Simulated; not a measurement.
The numbers below are computed, except where a source is named.
Numerical settings for neutral seaborgium, [Rn] 5f14 6d4 7s2. Code: a radial shooting solver on a logarithmic mesh with Libxc functionals. Model: Dirac Kohn-Sham, PBEsol, spin-unpolarised, spherical densities, finite nucleus; open shells fill j = l - 1/2 first; Fermi nuclear charge, rms radius 5.97 fm (estimated from 0.836 A^(1/3) + 0.57 fm). The defaults (mesh step 0.008 in ln r, mesh end at 40 bohr or more with all orbitals vanishing there, Anderson mixing 0.5 over 9 steps, residual threshold near 1e-9 with the energy settled to 1e-9 hartree or 1e-11 of itself, here a cap of 80 iterations) give E = -40736.404 hartree and 6d3/2 at -4.036 eV in 15 iterations. Run on one thread of a shared host, so times are rough (Intel(R) Xeon(R) 6975P-C): 0.17 s of CPU time, 0.17 s wall, 15 iterations on 2440 mesh points. Changes against that run (0 stands for a change within the tolerance of the run):

setting                    iterations         converged  E (mhartree)  e(6d3/2) (meV)  CPU (s)
mesh step in ln r 0.2               4                no      diverged               -     0.01
mesh step in ln r 0.012            15               yes             0               0     0.12
mesh step in ln r 0.12              4                no      diverged               -     0.01
mesh end (bohr) 3                  14  level above zero     +3.02e+03       +2.12e+04     0.13
mesh end (bohr) 12                 15               yes       +0.0271           +3.16     0.17
residual threshold 0.1             10               yes             0           -4.14     0.15
residual threshold 1e-13           24               yes             0               0     0.22
mixing 0.05                        29               yes             0               0     0.32
linear mixing, mixing 0.8          80                no     +1.18e+05       -1.36e+04        2
linear mixing, mixing 0.2          80                no             0               0     0.61
mixing history 2                   24               yes             0               0     0.23
iteration cap 8                     8                no      +0.00503             -23     0.11

Settled on a wrong energy, with an occupied level pushed above zero by the early mesh end: mesh end (bohr) 3 (+3.02 hartree). Apart from these: no run marked as converged misses the energy by more than 1 mhartree. A mesh that ends early acts as a hard wall.
